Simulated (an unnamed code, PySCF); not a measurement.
HAlBrCl (SMILES [Cl][AlH][Br]), singlet, at a GFN2-xTB geometry (such geometries of metal compounds can be far from the true shape). Base run: PySCF with CASSCF(2,3)/STO-3G.

PySCF was given this input:
```python
from pyscf import gto, scf, mcscf
import numpy

mol = gto.M(
    atom='''
Al   -0.72842038    0.20227930   -0.61634360
H    -1.80197530   -0.54091901   -1.39091331
Cl   -0.55134916    2.20647000   -0.73036516
Br    0.58983931   -1.13139149    0.62341680
''',
    basis='sto-3g',
    verbose=3,
)

mf = scf.RHF(mol)
mf.kernel()
mc = mcscf.CASSCF(mf, 3, 2)
mc.fix_spin_(ss=0.0)
mc.kernel()
occ = numpy.linalg.eigvalsh(mc.fcisolver.make_rdm1(mc.ci, mc.ncas, mc.nelecas))[::-1]
ss = mc.fcisolver.spin_square(mc.ci, mc.ncas, mc.nelecas)[0]
print('natural occupations', occ.round(4), ' <S^2>', round(ss, 4))
```

Programs used: unnamed code, PySCF; a row that names a program was run with it.

The base run was repeated with changes; each row names its change, and settings that it needs were set with it.

| change | ΔE vs base (kcal/mol) | natural occupations | <S^2> of the state |
|---|---|---|---|
| base | 0.000 | 1.97 0.03 0.00 | 0.00 |
| code = unnamed; correction = SC-NEVPT2, all electrons | ___ | - | - |
| code = unnamed | 0.003 | - | - |
| active space = 8 electrons, 8 orbitals | -14.07 | 1.99 1.99 1.98 1.97 0.03 0.01 0.01 0.01 | 0.00 |
| solver = newton | 0.000 | 1.97 0.03 0.00 | 0.00 |
| state_average = 2 states | ___ | - | - |
| orbitals = fixed (CASCI) | ___ | ___ | 0.00 |
| active space = 8 electrons, 6 orbitals | 1.54 | 2.00 2.00 2.00 1.98 0.02 0.01 | 0.00 |
| active space = 2 electrons, 4 orbitals | -0.183 | 1.97 0.03 0.00 0.00 | 0.00 |
| active space = 6 electrons, 6 orbitals | -1.88 | 1.99 1.99 1.98 0.02 0.01 0.01 | 0.00 |
| conv_tol = 1e-5 | 0.000 | 1.97 0.03 0.00 | 0.00 |

Problem. Fill in the missing entries.

Solution. 
- code = unnamed; correction = SC-NEVPT2, all electrons, ΔE vs base (kcal/mol): -17.90
- state_average = 2 states, ΔE vs base (kcal/mol): 17.87
- orbitals = fixed (CASCI), ΔE vs base (kcal/mol): 10.27
- orbitals = fixed (CASCI), natural occupations: 2.00 0.00 0.00

Active orbitals are taken around the Fermi level unless the row says otherwise; CASSCF can end in different local minima, and two programs can end on different orbitals. State-averaged rows give the lowest state.
